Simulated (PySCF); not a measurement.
A GIAO shielding run with PySCF 2.14.0 with density-fitted response routines (density fitting, non-relativistic, gas phase) on `F[SiH2]S[Si@@H](F)C1CCC1`, C₄H₁₀F₂SSi₂:

```
$ OMP_NUM_THREADS=1 python probes_run.py task.json out

{"job": {"kind": "nmr", "xc": "PBE0", "basis": "pcSseg-1"}, "charge": 0, "multiplicity": 1}
F      4.394821     0.056127    -0.112410
Si     3.737238    -1.396673     0.097050
S      1.940075    -1.146804     1.224333
Si     0.950210     0.385423     0.090532
F      0.897036    -0.131750    -1.440859
C     -0.819471     0.550947     0.709553
C     -1.776003    -0.637746     0.459960
C     -2.819614     0.339534    -0.096360
C     -1.756390     1.445058    -0.127751
H      4.627222    -2.143238     0.953176
H      3.487882    -1.878229    -1.243795
H      1.731691     1.603687     0.015249
H     -0.842328     0.845254     1.758856
H     -1.407123    -1.331925    -0.292760
H     -2.064806    -1.201644     1.344120
H     -3.255429     0.074027    -1.057096
H     -3.621559     0.546757     0.609732
H     -1.377619     1.636413    -1.129988
H     -2.035638     2.394030     0.325796
```

Hardware: 1 thread of an Intel Xeon, shared host. The job also computes population analyses, field gradients, ring-centre shieldings.

**Question.** How large is the calculation?

**Answer.** 96 electrons, 224 basis functions and 1233 auxiliary functions.

**Question.** How long does it take, and how much memory does it need?

**Answer.** 2.1 min of wall time, with 12 SCF cycles and 4 response iterations; peak memory 0.98 GiB. Times on a shared host scatter by some tens of per cent.
